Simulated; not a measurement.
Results of a calculation; reference values are marked as such.
Am71+, configuration [Ar] 3d6.

Code: a radial shooting solver on a logarithmic mesh with Libxc functionals. Model: Dirac Kohn-Sham, exchange-only PBE, spin-unpolarised, spherical densities, finite nucleus; open shells fill j = l - 1/2 first; Fermi nuclear charge, rms radius 5.9048 fm.

Energy parts (Ry):
| part | energy |
|---|---|
| total | -50286.2408 |
| kinetic | 64726.3878 |
| electron-nucleus | -120571.0751 |
| Hartree | 6162.6867 |
| exchange | -604.2401 |

Orbitals (lengths in bohr, moments of r in powers of bohr):
orbital  occ.  eigenvalue (Ry)      <r^2>
1s1/2       2        -9589.676  0.0002390
2s1/2       2        -2124.757   0.003470
2p1/2       2        -2069.609   0.002368
2p3/2       4        -1736.231   0.003503
3s1/2       2        -796.4928    0.02113
3p1/2       2        -773.2192    0.01873
3p3/2       4        -688.8968    0.02383
3d3/2       4        -655.2248    0.01743
3d5/2       2        -637.7510    0.01874

The highest occupied level is 3d5/2 at -8677.0 eV. The electron density at the nucleus is 7.81e+06 e/bohr^3. Summed over all electrons, <r^2> = 0.3084 bohr^2, which gives a Langevin (diamagnetic) susceptibility term of -0.244 x 10^-6 cm^3/mol. The density falls to 0.001 e/bohr^3 at r = 0.47 bohr. For comparison, the ionisation energy in NIST's Atomic Spectra Database is 8770 eV (theoretical). In exact Kohn-Sham theory the highest level is minus the ionisation energy; the functional's error, spin-orbit coupling or QED terms that a run lacks, the filling of open shells and the uncertainty of a tabulated value can all part the two.

Beside tabulated values, note that spin-unpolarised runs miss the spin-polarisation part of the exchange energy of open shells.

Cost: the calculation behind this took 0.06 s (wall time) on one thread (processor not recorded).
